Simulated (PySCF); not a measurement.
## How the electrostatic solvation energy scales with the dielectric constant

System: HF5Si2, singlet, at a GFN2-xTB geometry. Level: PBE/6-31G in PySCF. Sums are taken with unrounded values, so a last digit can differ.

IEF-PCM at a fixed geometry gives E(solvent) - E(gas) = -7.37 kcal/mol in water (ε = 78.3553). Other solvents: dimethylsulfoxide (ε = 46.826), 2-propanol (ε = 19.264).

Problem. Estimate the other solvents by scaling with f(ε) = (ε - 1)/(2ε + 1) (Onsager, for a dipole).

Solution. f = 0.4905 for water; each estimate is -7.37 × f(ε)/0.4905.
| solvent | f(ε) | estimate (kcal/mol) | IEF-PCM run (kcal/mol) |
|---|---|---|---|
| dimethylsulfoxide | 0.4842 | -7.27 | -7.26 |
| 2-propanol | 0.4621 | -6.94 | -6.89 |
The scaling leaves out higher multipoles, the cavity's shape and the solute's polarisation. Cavity and dispersion terms are in neither column.
